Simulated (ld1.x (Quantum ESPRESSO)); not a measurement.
**Building the TM semilocal potential for zirconium (Zr) (PBEsol, scalar-relativistic).**

The input file (ld1.x (Quantum ESPRESSO) 7.5):

```
&input
   title='Zr', zed=40., rel=1, dft='PBESOL', iswitch=3,
   config='[Kr] 4d2 5s0 5p0',
   nld=3, rlderiv=3.10, eminld=-5.0, emaxld=5.0, deld=0.02
 /
 &inputp
   pseudotype=1, tm=.true., lloc=2,
   nlcc=.true., new_core_ps=.true.,
   file_pseudopw='Zr.pp', file_wfcaegen='ae.wfc', file_wfcncgen='nc.wfc'
 /
3
5S  1  0   0.00   0.00  2.85  2.85  0.0
4P  2  1   6.00   0.00  1.50  1.50  0.0
4D  3  2   2.00   0.00  2.20  2.20  0.0
 &test
   configts(1)='4p6 4d2 5s0 5p0'
 /
```

Command:

```bash
ld1.x < Zr.in > Zr.out
```

The program printed (shortened: banner, matrices, multipoles, cross overlaps and the repeated all-electron block are left out):

```
Program LD1 v.7.5
     --------------------------- All-electron run ----------------------------

     Zr
     scalar relativistic calculation

     atomic number is 40.00
     dft =PBESOL   lsd =0 sic =0 latt =0  beta=0.20 tr2=1.0E-14
     Exchange-correlation= PBESOL
                           (   1   4  10   8   0   0   0)
     mesh =1225 r(mesh) = 100.59681 a.u. xmin = -7.00 dx = 0.01250
     1 Ry =  13.60569312 eV, c = 137.03599908

     n l     nl                  e(Ry)          e(Ha)          e(eV)
     1 0     1S 1( 2.00)     -1310.3390      -655.1695    -17828.0701
     2 0     2S 1( 2.00)      -182.4892       -91.2446     -2482.8916
     2 1     2P 1( 6.00)      -162.8870       -81.4435     -2216.1905
     3 0     3S 1( 2.00)       -30.7799       -15.3899      -418.7813
     3 1     3P 1( 6.00)       -24.3953       -12.1976      -331.9149
     4 0     4S 1( 2.00)        -5.0661        -2.5330       -68.9275
     4 1     4P 1( 6.00)        -3.4454        -1.7227       -46.8776
     3 2     3D 1(10.00)       -13.9078        -6.9539      -189.2248
     4 2     4D 1( 2.00)        -1.2690        -0.6345       -17.2656
     5 0     5S 1( 0.00)        -1.1689        -0.5844       -15.9035
     5 1     5P 1( 0.00)        -0.8449        -0.4224       -11.4949

     final scf error:  9.8E-15 reached in  31 iterations

     Etot =   -7191.492497 Ry,   -3595.746248 Ha,  -97845.240004 eV

     Ekin =    7393.898898 Ry,    3696.949449 Ha,  100599.119395 eV
     Encl =  -17280.407708 Ry,   -8640.203854 Ha, -235111.924314 eV
     Eh   =    2918.010362 Ry,    1459.005181 Ha,   39701.553521 eV
     Exc  =    -222.994050 Ry,    -111.497025 Ha,   -3033.988606 eV

     normalization and overlap integrals

     s(1S/1S) =  1.000000  <r> =   0.0371  <r2> =    0.0019  r(max) =   0.0241
     s(2S/2S) =  1.000000  <r> =   0.1627  <r2> =    0.0312  r(max) =   0.1368
     s(2P/2P) =  1.000000  <r> =   0.1418  <r2> =    0.0246  r(max) =   0.1093
     s(3S/3S) =  1.000000  <r> =   0.4588  <r2> =    0.2414  r(max) =   0.4060
     s(3P/3P) =  1.000000  <r> =   0.4624  <r2> =    0.2492  r(max) =   0.4010
     s(4S/4S) =  1.000000  <r> =   1.2121  <r2> =    1.6661  r(max) =   1.0764
     s(4P/4P) =  1.000000  <r> =   1.3635  <r2> =    2.1304  r(max) =   1.1748
     s(3D/3D) =  1.000000  <r> =   0.4526  <r2> =    0.2479  r(max) =   0.3451
     s(4D/4D) =  1.000000  <r> =   2.0015  <r2> =    4.7692  r(max) =   1.5662
     s(5S/5S) =  1.000000  <r> =   3.1797  <r2> =   11.3569  r(max) =   2.8537
     s(5P/5P) =  1.000000  <r> =   3.8247  <r2> =   16.4485  r(max) =   3.4422

     ------------------------ End of All-electron run ------------------------

     --------------------- Generating NC pseudopotential ---------------------

      Generating local pot.: lloc=2, matching radius rcloc =   2.2000

      Computing core charge for nlcc:

       r > 0.85 : true rho core
      Core charge pseudized with two Bessel functions
      Integrated core pseudo-charge :  13.09

      Wfc   5S  rcut= 2.818  Using Troullier-Martins method

      Wfc   4P  rcut= 1.509  Using Troullier-Martins method

     ------------------- End of pseudopotential generation -------------------

     Computing logarithmic derivative in   3.09532
     Computing logarithmic derivative in   3.09532
     Computing the partial wave expansion
     R is outside the sphere for l=    0 j= 0.00
     R is outside the sphere for l=    1 j= 0.00
       no projector for channel:   2

     ---------------------- Testing the pseudopotential ----------------------

     Zr
     scalar relativistic calculation

     atomic number is 40.00   valence charge is 10.00
     dft =PBESOL   lsd =0 sic =0 latt =0  beta=0.20 tr2=1.0E-14
     mesh =1225 r(mesh) = 100.59681 xmin = -7.00 dx = 0.01250

     n l     nl             e AE (Ry)        e PS (Ry)    De AE-PS (Ry)
     2 1     4P   1( 6.00)       -3.44544       -3.44546        0.00002
     3 2     4D   1( 2.00)       -1.26900       -1.26900        0.00000
     1 0     5S   1( 0.00)       -1.16888       -1.16888        0.00000
     3 1     5P   1( 0.00)       -0.84486       -0.84787        0.00301

     eps = 2.6E-16  iter =  9

     Etot =   -7191.492497 Ry,   -3595.746248 Ha,  -97845.240004 eV
     Etotps =   -94.343580 Ry,     -47.171790 Ha,   -1283.609795 eV

     Ekin =      24.418104 Ry,      12.209052 Ha,     332.225231 eV
     Encl =    -114.690687 Ry,     -57.345344 Ha,   -1560.446297 eV
     Ehrt =      38.053575 Ry,      19.026788 Ha,     517.745270 eV
     Ecxc =     -44.782892 Ry,     -22.391446 Ha,    -609.302280 eV
     (Ecc =     -34.622692 Ry,     -17.311346 Ha,    -471.065722 eV)
     Epseu=       2.658320 Ry,       1.329160 Ha,      36.168281 eV

     ---------------------- End of pseudopotential test ----------------------
```

Generation and configuration tests took about 1.2 s on one core of a shared server CPU.

Transferability test of the new file with ld1.x, input:

```
&input
   title='Zr', zed=40., rel=1, dft='PBESOL', iswitch=2,
   config='[Kr] 4d2 5s0 5p0'
 /
 &test
   file_pseudo='Zr.pp', nconf=8,
   configts(1)='4p6 4d2 5s0 5p0',
   configts(2)='4p6 4d2 5s2 5p0',
   configts(3)='4p6 4d2 5s1 5p0',
   configts(4)='4p6 4d1 5s0 5p0',
   configts(5)='4p6 4d1 5s2 5p1',
   configts(6)='4p6 4d2 5s1.5 5p0',
   configts(7)='4p6 4d3 5s1 5p0',
   configts(8)='4p6 4d1 5s2 5p0'
 /
```

```bash
ld1.x < Zr.test.in > Zr.test.out
```

Pseudopotential blocks of its output, shortened (energy terms left out):

```
     ---------------------- Testing the pseudopotential ----------------------

     n l     nl             e AE (Ry)        e PS (Ry)    De AE-PS (Ry)
     2 1     4P   1( 6.00)       -3.44544       -3.44546        0.00002
     3 2     4D   1( 2.00)       -1.26900       -1.26900        0.00000
     1 0     5S   1( 0.00)       -1.16888       -1.16888        0.00000
     3 1     5P   1( 0.00)       -0.84486       -0.84787        0.00301

     eps = 3.4E-15  iter = 18

     Etot =   -7191.492497 Ry,   -3595.746248 Ha,  -97845.240004 eV
     Etotps =   -94.343580 Ry,     -47.171790 Ha,   -1283.609803 eV

     ---------------------- End of pseudopotential test ----------------------

          ---------------------- Testing the pseudopotential ----------------------

     n l     nl             e AE (Ry)        e PS (Ry)    De AE-PS (Ry)
     2 1     4P   1( 6.00)       -2.38349       -2.39788        0.01439  !
     3 2     4D   1( 2.00)       -0.26544       -0.27022        0.00477
     1 0     5S   1( 2.00)       -0.32814       -0.32766       -0.00048
     3 1     5P   1( 0.00)       -0.10682       -0.10810        0.00127

     eps = 2.8E-15  iter = 18

     Etot =   -7192.968336 Ry,   -3596.484168 Ha,  -97865.319830 eV
     Etotps =   -95.818870 Ry,     -47.909435 Ha,   -1303.682135 eV
     dEtot_ae =      -1.475840 Ry
     dEtot_ps =      -1.475289 Ry,   Delta E=      -0.000551 Ry

     ---------------------- End of pseudopotential test ----------------------

          ---------------------- Testing the pseudopotential ----------------------

     n l     nl             e AE (Ry)        e PS (Ry)    De AE-PS (Ry)
     2 1     4P   1( 6.00)       -2.87558       -2.88413        0.00855  !
     3 2     4D   1( 2.00)       -0.73531       -0.73834        0.00303
     1 0     5S   1( 1.00)       -0.73321       -0.73279       -0.00042
     3 1     5P   1( 0.00)       -0.45904       -0.46115        0.00211

     eps = 3.9E-15  iter = 15

     Etot =   -7192.441299 Ry,   -3596.220650 Ha,  -97858.149121 eV
     Etotps =   -95.292189 Ry,     -47.646094 Ha,   -1296.516278 eV
     dEtot_ae =      -0.948803 Ry
     dEtot_ps =      -0.948608 Ry,   Delta E=      -0.000194 Ry

     ---------------------- End of pseudopotential test ----------------------

          ---------------------- Testing the pseudopotential ----------------------

     n l     nl             e AE (Ry)        e PS (Ry)    De AE-PS (Ry)
     2 1     4P   1( 6.00)       -4.34672       -4.35135        0.00463
     3 2     4D   1( 1.00)       -2.06937       -2.07238        0.00301
     1 0     5S   1( 0.00)       -1.77036       -1.76762       -0.00275
     3 1     5P   1( 0.00)       -1.37819       -1.38475        0.00656  !

     eps = 2.4E-15  iter = 16

     Etot =   -7189.832526 Ry,   -3594.916263 Ha,  -97822.654958 eV
     Etotps =   -92.682286 Ry,     -46.341143 Ha,   -1261.006742 eV
     dEtot_ae =       1.659970 Ry
     dEtot_ps =       1.661294 Ry,   Delta E=      -0.001324 Ry

     ---------------------- End of pseudopotential test ----------------------

          ---------------------- Testing the pseudopotential ----------------------

     n l     nl             e AE (Ry)        e PS (Ry)    De AE-PS (Ry)
     2 1     4P   1( 6.00)       -2.65681       -2.67631        0.01951  !
     3 2     4D   1( 1.00)       -0.46617       -0.47445        0.00828  !
     1 0     5S   1( 2.00)       -0.43283       -0.42938       -0.00345
     3 1     5P   1( 1.00)       -0.17620       -0.17819        0.00199

     eps = 5.7E-15  iter = 16

     Etot =   -7192.746180 Ry,   -3596.373090 Ha,  -97862.297236 eV
     Etotps =   -95.591956 Ry,     -47.795978 Ha,   -1300.594816 eV
     dEtot_ae =      -1.253683 Ry
     dEtot_ps =      -1.248375 Ry,   Delta E=      -0.005308 Ry

     ---------------------- End of pseudopotential test ----------------------

          ---------------------- Testing the pseudopotential ----------------------

     n l     nl             e AE (Ry)        e PS (Ry)    De AE-PS (Ry)
     2 1     4P   1( 6.00)       -2.61858       -2.63047        0.01190  !
     3 2     4D   1( 2.00)       -0.49111       -0.49522        0.00411
     1 0     5S   1( 1.50)       -0.52533       -0.52491       -0.00042
     3 1     5P   1( 0.00)       -0.27673       -0.27845        0.00173

     eps = 9.9E-15  iter = 15

     Etot =   -7192.755536 Ry,   -3596.377768 Ha,  -97862.424528 eV
     Etotps =   -95.606257 Ry,     -47.803129 Ha,   -1300.789393 eV
     dEtot_ae =      -1.263039 Ry
     dEtot_ps =      -1.262677 Ry,   Delta E=      -0.000363 Ry

     ---------------------- End of pseudopotential test ----------------------

          ---------------------- Testing the pseudopotential ----------------------

     n l     nl             e AE (Ry)        e PS (Ry)    De AE-PS (Ry)
     2 1     4P   1( 6.00)       -2.24031       -2.24411        0.00380
     3 2     4D   1( 3.00)       -0.17243       -0.17272        0.00029
     1 0     5S   1( 1.00)       -0.28441       -0.28540        0.00099
     3 1     5P   1( 0.00)       -0.08488       -0.08530        0.00042

     eps = 2.2E-15  iter = 18

     Etot =   -7192.879481 Ry,   -3596.439741 Ha,  -97864.110891 eV
     Etotps =   -95.731802 Ry,     -47.865901 Ha,   -1302.497523 eV
     dEtot_ae =      -1.386985 Ry
     dEtot_ps =      -1.388222 Ry,   Delta E=       0.001237 Ry

     ---------------------- End of pseudopotential test ----------------------

          ---------------------- Testing the pseudopotential ----------------------

     n l     nl             e AE (Ry)        e PS (Ry)    De AE-PS (Ry)
     2 1     4P   1( 6.00)       -3.08986       -3.11416        0.02430  !
     3 2     4D   1( 1.00)       -0.89009       -0.90137        0.01128  !
     1 0     5S   1( 2.00)       -0.81473       -0.81188       -0.00285
     3 1     5P   1( 0.00)       -0.51728       -0.52163        0.00435

     eps = 7.4E-15  iter = 18

     Etot =   -7192.403743 Ry,   -3596.201871 Ha,  -97857.638142 eV
     Etotps =   -95.246348 Ry,     -47.623174 Ha,   -1295.892583 eV
     dEtot_ae =      -0.911246 Ry
     dEtot_ps =      -0.902768 Ry,   Delta E=      -0.008479 Ry

     ---------------------- End of pseudopotential test ----------------------
```
